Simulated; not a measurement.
Ionisation of the seaborgium ion Sg3+, [Rn] 5f14 6d3, to [Rn] 5f14 6d2 as the strength of local exchange is varied. Calculated with a radial shooting solver on a logarithmic mesh with Libxc functionals: Dirac Kohn-Sham, Slater X-alpha exchange (alpha = 2/3 is LDA exchange), no correlation, spin-unpolarised, spherical densities, point nucleus; open shells fill j = l - 1/2 first.

[
 {"alpha": "0.667", "E(Sg3+) (hartree)": "-40795.3501", "exchange (hartree)": "-598.2091", "IE (eV)": "34.284", "-e of the level emptied (eV)": "28.727 (6d3/2)", "<r> of it (bohr)": "1.948"},
 {"alpha": "0.687", "E(Sg3+) (hartree)": "-40813.2915", "exchange (hartree)": "-616.4283", "IE (eV)": "34.603", "-e of the level emptied (eV)": "29.026 (6d3/2)", "<r> of it (bohr)": "1.939"},
 {"alpha": "0.735", "E(Sg3+) (hartree)": "-40856.3844", "exchange (hartree)": "-660.2212", "IE (eV)": "35.374", "-e of the level emptied (eV)": "29.754 (6d3/2)", "<r> of it (bohr)": "1.920"},
 {"alpha": "0.929", "E(Sg3+) (hartree)": "-41031.0327", "exchange (hartree)": "-838.1783", "IE (eV)": "38.601", "-e of the level emptied (eV)": "32.810 (6d3/2)", "<r> of it (bohr)": "1.845"},
 {"alpha": "1.036", "E(Sg3+) (hartree)": "-41127.6893", "exchange (hartree)": "-936.9885", "IE (eV)": "40.455", "-e of the level emptied (eV)": "34.574 (6d3/2)", "<r> of it (bohr)": "1.807"}
]

NIST Atomic Spectra Database: 35.5 +/- 0.5 eV (semi-empirical). The Delta-SCF value meets it near alpha = 0.74. Spin polarisation and multiplet splitting are left out, so open shells lie too high by an amount that depends on their filling.

Beside tabulated values, note that spin-unpolarised runs miss the spin-polarisation part of the exchange energy of open shells.

Timing: 10 timed runs behind this took 0.17 to 0.18 s of wall time each (median 0.18 s), on one thread (processor not recorded).
